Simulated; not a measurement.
Results of a calculation; reference values are marked as such.
Ionisation ladder of ytterbium, from Yb44+ to Yb65+. Each ion is in the ground configuration listed by NIST, and IE = E(next ion) - E(this ion). Level of theory: non-relativistic Kohn-Sham, PBE, spin-polarised, spherical densities, point nucleus; open shells are filled with parallel spins first (spin-orbit coupling, left out, can overturn this in heavy ions); relativity is left out, which matters for an element this heavy (a radial shooting solver on a logarithmic mesh with Libxc functionals).

| species | configuration | E (hartree) | IE, Delta-SCF (eV) | -e(HOMO) (eV) | HOMO | <r> HOMO (bohr) | IE, NIST (eV) | kind | error (eV) |
|---|---|---|---|---|---|---|---|---|---|
| Yb44+ | [Ar] 3d8 | -11991.6520 | 3692.6 | 3634.0 | 3d down | 0.188 | 3677 | theory | +15.6 |
| Yb45+ | [Ar] 3d7 | -11855.9515 | 3810.4 | 3751.4 | 3d down | 0.187 | 3805 | theory | +5.4 |
| Yb46+ | [Ar] 3d6 | -11715.9228 | 3928.8 | 3869.5 | 3d down | 0.186 | 3929 | theory | -0.2 |
| Yb47+ | [Ar] 3d5 | -11571.5430 | 4082.9 | 4021.4 | 3d up | 0.184 | 4051 | theory | +31.9 |
| Yb48+ | [Ar] 3d4 | -11421.4979 | 4206.6 | 4144.6 | 3d up | 0.182 | 4238 | theory | -31.4 |
| Yb49+ | [Ar] 3d3 | -11266.9065 | 4331.3 | 4268.8 | 3d up | 0.181 | 4364 | theory | -32.7 |
| Yb50+ | [Ar] 3d2 | -11107.7347 | 4456.7 | 4393.9 | 3d up | 0.180 | 4502 | theory | -45.3 |
| Yb51+ | [Ar] 3d1 | -10943.9543 | 4582.6 | 4519.6 | 3d up | 0.178 | 4630 | theory | -47.4 |
| Yb52+ | [Ar] | -10775.5452 | 4928.1 | 4873.9 | 3p | 0.205 | 4988 | theory | -59.9 |
| Yb53+ | [Ne] 3s2 3p5 | -10594.4422 | 5035.9 | 4982.1 | 3p down | 0.204 | 5101 | theory | -65.1 |
| Yb54+ | [Ne] 3s2 3p4 | -10409.3775 | 5142.0 | 5089.3 | 3p down | 0.203 | 5224 | theory | -82.0 |
| Yb55+ | [Ne] 3s2 3p3 | -10220.4121 | 5282.8 | 5227.3 | 3p up | 0.202 | 5339 | theory | -56.2 |
| Yb56+ | [Ne] 3s2 3p2 | -10026.2722 | 5393.1 | 5338.2 | 3p up | 0.201 | 5731 | theory | -337.9 |
| Yb57+ | [Ne] 3s2 3p1 | -9828.0778 | 5501.7 | 5447.8 | 3p up | 0.200 | 5860 | theory | -358.3 |
| Yb58+ | [Ne] 3s2 | -9625.8931 | 5726.2 | 5678.2 | 3s | 0.211 | 6111 | theory | -384.8 |
| Yb59+ | [Ne] 3s1 | -9415.4590 | 5841.0 | 5792.7 | 3s up | 0.210 | 6236 | theory | -395.0 |
| Yb60+ | [Ne] | -9200.8072 | 13666.4 | 13519.3 | 2p | 0.0761 | 13784 | theory | -117.6 |
| Yb61+ | [He] 2s2 2p5 | -8698.5763 | 13958.9 | 13813.2 | 2p down | 0.0757 | 14093 | theory | -134.1 |
| Yb62+ | [He] 2s2 2p4 | -8185.5978 | 14246.0 | 14103.7 | 2p down | 0.0753 | 14435 | theory | -189.0 |
| Yb63+ | [He] 2s2 2p3 | -7662.0677 | 14636.6 | 14485.2 | 2p up | 0.0747 | 14752 | theory | -115.4 |
| Yb64+ | [He] 2s2 2p2 | -7124.1837 | 14937.5 | 14787.6 | 2p up | 0.0743 | 16191 | theory | -1253.5 |
| Yb65+ | [He] 2s2 2p1 | -6575.2404 | 15232.8 | 15086.5 | 2p up | 0.0739 | 16570 | theory | -1337.2 |

Reference values: NIST Atomic Spectra Database (exp. = measured, semi-emp. = semi-empirical, theory = theoretical value adopted there). The ionisation energy per charge of the ion left behind rises most, in proportion, at Yb60+ ([Ne]), from 97.350 to 224.04 eV. Relativity is left out here, which matters for elements this heavy. Open shells are spherical and high-spin; term and fine-structure splittings are not resolved.

Cost: 23 timed runs behind this took 0.07 to 0.14 s of wall time each (median 0.11 s), on one thread (processor not recorded).
